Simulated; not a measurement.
Results of a calculation; reference values are marked as such.
The iodine ion I+, 52 electrons, occupied as [Kr] 4d10 5s2 5p3 4f1 (not the ground configuration). Code: a radial shooting solver on a logarithmic mesh with Libxc functionals. Model: Dirac Kohn-Sham, BLYP, spin-unpolarised, spherical densities, point nucleus; open shells fill j = l - 1/2 first.

Normalised radial functions P(r) = r R(r) (large component), r in bohr:

```
   r/bohr * 4p3/2 (the largest magnitude, 1.29, reaches the edge; | marks zero)
 0.002119                             *
 0.002942                             *
 0.004052                             *
 0.005625                             *
 0.007808                             |*
  0.01075                             |*
  0.01493                             | *
  0.02056                             |   *
  0.02854                             |     *
   0.0393                             |       *
  0.05455                             |         *
  0.07513                             |        *
   0.1043                             |   *
   0.1436                        *    |
   0.1994               *             |
   0.2746                *            |
   0.3811                             *
   0.5291                             |                  *
   0.7286                             |                          *
    1.011                             |                   *
    1.393                             |        *
    1.934                             | *
    2.663                             *
    3.697                             *
    5.091                             *
    7.067                             *
    9.732                             *
    13.51                             *
     18.6                             *
    25.83                             *
```

4p3/2: eigenvalue -139.47 eV, 2 radial nodes at r = 0.122, 0.378 bohr, <r> = 0.801 bohr, 90 % of the charge inside 1.17 bohr.

Time and hardware: the run behind this took 0.22 s (wall time) on one thread (processor not recorded).
